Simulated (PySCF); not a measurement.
**Relativistic terms along the 10-electron series**

Hartree-Fock calculated with PySCF 2.14 for the closed shells 1s1/2, 2s1/2, 2p1/2, 2p3/2, each ion in its own even-tempered s, p basis with a Gaussian nucleus. DC is four-component Dirac-Coulomb; Gaunt and Breit enter at first order (for levels, after relaxing the spinors in their mean field); X2C-1e keeps the bare 1/r₁₂; QED is absent.

```tsv
ion	E(DC) (hartree)	DC − non-relativistic (hartree)	X2C-1e − DC (hartree)	Gaunt (hartree)	Breit (hartree)
Cl⁷⁺	-446.191	-1.433	0.04081	0.1143	0.1059
Co¹⁷⁺	-1247.128	-10.27	0.1797	0.5389	0.4945
Rb²⁷⁺	-2467.874	-38.84	0.4844	1.505	1.376
In³⁹⁺	-4515.064	-127.4	1.169	3.725	3.400
Tm⁵⁹⁺	-9487.000	-555.2	3.497	11.30	10.32
Au⁶⁹⁺	-12814.778	-1011	5.513	17.67	16.15
Th⁸⁰⁺	-17258.069	-1833	8.782	27.47	25.17
Rf⁹⁴⁺	-24405.817	-3673	15.62	45.86	42.19
```

Estimate the missing row, Pr⁴⁹⁺.

The calculation gives E(DC) (hartree) -6741.390; DC − non-relativistic (hartree) -281.6; X2C-1e − DC (hartree) 2.105; Gaunt (hartree) 6.786; Breit (hartree) 6.192.

With what power of Z does each term grow between Z = 27 and Z = 104?

DC − non-relativistic: 4.36; X2C-1e − DC: 3.31; Gaunt: 3.30; Breit: 3.30. One-electron relativistic terms scale as Z⁴α² at low Z and faster as Zα grows; two-electron ones (picture change, Gaunt, Breit) as Z³α².

Time and hardware: 9 timed runs behind this took 44 s to 2 min of wall time each (median 73 s), on one thread of various Arm Neoverse and Intel Xeon processors. The hosts were shared with other jobs.
